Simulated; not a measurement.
All-electron atom: the uranium ion U+ in [Rn] 5f3 6d0.5 7s1.5 (fractional occupations, a model configuration). Calculated with a radial shooting solver on a logarithmic mesh with Libxc functionals: Dirac Kohn-Sham, PBE, spin-unpolarised, spherical densities, finite nucleus; open shells fill j = l - 1/2 first; Fermi nuclear charge, rms radius 5.8571 fm.

Normalised radial functions P(r) = r R(r) (large component), r in bohr:

r	5d5/2	6d3/2
0.002269	0.0002	0.0001
0.003125	0.0004	0.0002
0.004304	0.0009	0.0005
0.00588	0.0022	0.0011
0.008097	0.0052	0.0023
0.01106	0.0119	0.0047
0.01523	0.0268	0.0099
0.02098	0.0577	0.0199
0.02866	0.1143	0.0375
0.03947	0.2110	0.0661
0.05392	0.3397	0.1022
0.07425	0.4591	0.1319
0.1023	0.4487	0.1201
0.1397	0.1831	0.0352
0.1924	-0.3177	-0.1072
0.2649	-0.6765	-0.1891
0.3619	-0.4287	-0.0860
0.4984	0.4046	0.1612
0.6809	1.1191	0.2979
0.9377	1.1559	0.1294
1.291	0.6758	-0.2540
1.764	0.2419	-0.5673
2.43	0.0470	-0.6482
3.346	0.0044	-0.5130
4.571	0.0002	-0.2969
6.295	0.0000	-0.1134
8.6	0.0000	-0.0263
11.84	0.0000	-0.0028

5d5/2: eigenvalue -101.56 eV, 2 radial nodes at r = 0.159, 0.433 bohr, <r> = 0.897 bohr, 90 % of the charge inside 1.31 bohr. 6d3/2: eigenvalue -8.572 eV, 3 radial nodes at r = 0.152, 0.408, 1.05 bohr, <r> = 2.86 bohr, 90 % of the charge inside 4.36 bohr.

Time and hardware: the calculation behind this took 0.2 s (wall time) on one thread (processor not recorded).
